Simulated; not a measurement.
Results of a calculation; reference values are marked as such.
The zirconium ion Zr11+, 29 electrons, occupied as [Ar] 3d(3/2: 3, 5/2: 6) 4s2 (not the ground configuration).

Code: a radial shooting solver on a logarithmic mesh with Libxc functionals. Model: Dirac Kohn-Sham, PBE, spin-unpolarised, spherical densities, finite nucleus; Fermi nuclear charge, rms radius 4.2694 fm.

Energy parts (hartree):
part                       energy
total                 -3554.77599
kinetic                3675.16657
electron-nucleus      -8333.60672
Hartree                1210.29279
exchange-correlation   -106.62863

Orbitals (lengths in bohr, moments of r in powers of bohr; <r^-3> diverges for s and p1/2; r(max) is where P^2 peaks):
[
 {"orbital": "1s1/2", "occ.": "2", "eigenvalue (hartree)": "-663.5748", "<r^4>": "8.870e-06", "<r^2>": "0.001853", "<r^-3>": "-", "r(max)": "0.02414"},
 {"orbital": "2s1/2", "occ.": "2", "eigenvalue (hartree)": "-99.38743", "<r^4>": "0.001664", "<r^2>": "0.03105", "<r^-3>": "-", "r(max)": "0.1370"},
 {"orbital": "2p1/2", "occ.": "2", "eigenvalue (hartree)": "-91.74403", "<r^4>": "0.001115", "<r^2>": "0.02355", "<r^-3>": "-", "r(max)": "0.1069"},
 {"orbital": "2p3/2", "occ.": "4", "eigenvalue (hartree)": "-88.58316", "<r^4>": "0.001234", "<r^2>": "0.02493", "<r^-3>": "2038", "r(max)": "0.1106"},
 {"orbital": "3s1/2", "occ.": "2", "eigenvalue (hartree)": "-22.99308", "<r^4>": "0.08386", "<r^2>": "0.2334", "<r^-3>": "-", "r(max)": "0.4053"},
 {"orbital": "3p1/2", "occ.": "2", "eigenvalue (hartree)": "-20.14363", "<r^4>": "0.08668", "<r^2>": "0.2314", "<r^-3>": "-", "r(max)": "0.3925"},
 {"orbital": "3p3/2", "occ.": "4", "eigenvalue (hartree)": "-19.61962", "<r^4>": "0.09403", "<r^2>": "0.2414", "<r^-3>": "342.2", "r(max)": "0.4013"},
 {"orbital": "3d3/2", "occ.": "3", "eigenvalue (hartree)": "-14.62536", "<r^4>": "0.09477", "<r^2>": "0.2240", "<r^-3>": "49.62", "r(max)": "0.3394"},
 {"orbital": "3d5/2", "occ.": "6", "eigenvalue (hartree)": "-14.52659", "<r^4>": "0.09717", "<r^2>": "0.2271", "<r^-3>": "47.56", "r(max)": "0.3420"},
 {"orbital": "4s1/2", "occ.": "2", "eigenvalue (hartree)": "-8.56468", "<r^4>": "2.078", "<r^2>": "1.212", "<r^-3>": "-", "r(max)": "0.9821"}
]

The highest occupied level is 4s1/2 at -233.06 eV. The electron density at the nucleus is 7.488e+04 e/bohr^3. Summed over all electrons, <r^2> = 6.567 bohr^2, which gives a Langevin (diamagnetic) susceptibility term of -5.2 x 10^-6 cm^3/mol. The density falls to 0.001 e/bohr^3 at r = 2.08 bohr.

Cost: the calculation behind this took 0.08 s of wall time on one thread (processor not recorded).
